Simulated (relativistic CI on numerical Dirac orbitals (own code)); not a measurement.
**Hyperfine structure of Ac L, mass number 227**

Calculated at this level of theory: Dirac-Coulomb-Breit CI, orbitals from a KLI potential per configuration, QED by a radiative potential, unscaled Slater integrals (own radial code, finite nucleus).

CI space (outside the closed core [Ar] 3d10): 4s²4p⁶4d⁴, 4s²4p⁶4d³4f, 4s²4p⁵4d⁵, 4s4p⁶4d⁵, 4s4p⁶4d⁴4f, 4s²4p⁶4d³5s, 4s²4p⁶4d³5d, 4s²4p⁶4d³5g, 4p⁶4d⁶, 4p⁵4d⁷, 4s²4p⁶4d²5s², 4s²4p⁶4d4f5s², 4s4p⁶4d²4f5s², 4s²4p⁶4d5s²5d. Double excitations out of closed p, d and f shells are left out; levels of such configurations are missing from the list, as are those of other unlisted configurations, and high levels can miss mixing partners.

Nuclear spin I = 3/2, μ = 1.1 μN, Q = 1.74 b (tables of Stone and Pyykkö). The electronic factors are computed for point nuclear moments, without core polarisation or the Bohr-Weisskopf and QED corrections.

```tsv
Level	E (cm⁻¹)	A (MHz)	B (MHz)
4s²4p⁶4d⁴ ⁵D1	353447	-3418	17500
4s²4p⁶4d⁴ ⁵D2	745320	5457	33400
4s²4p⁶4d⁴ ³H5	786217	23590	50100
4s²4p⁶4d⁴ ¹I6	801865	25210	63900
4s²4p⁶4d⁴ ³G4	823894	27030	-12500
```

Levels with J = 0, under 50 % of one LS term, or S terms without an open s electron are left out. Small factors come from cancelling terms and can be off by tens of per cent or more.

At this charge energies of transitions that change n are usually good to better than 1 %, and those within a shell (Δn = 0) to a few per cent.

**Question.** Give the hyperfine levels of 4s²4p⁶4d⁴ ³H5 relative to its centre of gravity.

**Answer.** With K = F(F + 1) − I(I + 1) − J(J + 1), E = AK/2 + B[¾K(K + 1) − I(I + 1)J(J + 1)]/[2I(2I − 1)J(2J − 1)]: F = 7/2: -190600, F = 9/2: -117000, F = 11/2: 3558, F = 13/2: 189500 MHz.

LS names give the leading component of a level, which can be under half, so a name can repeat, a term be missing and a line seem to break the LS rules.

Run time: the run behind this needed 2.3 s of wall time on one thread of Arm Neoverse N1. The host was shared, so the time is rough.
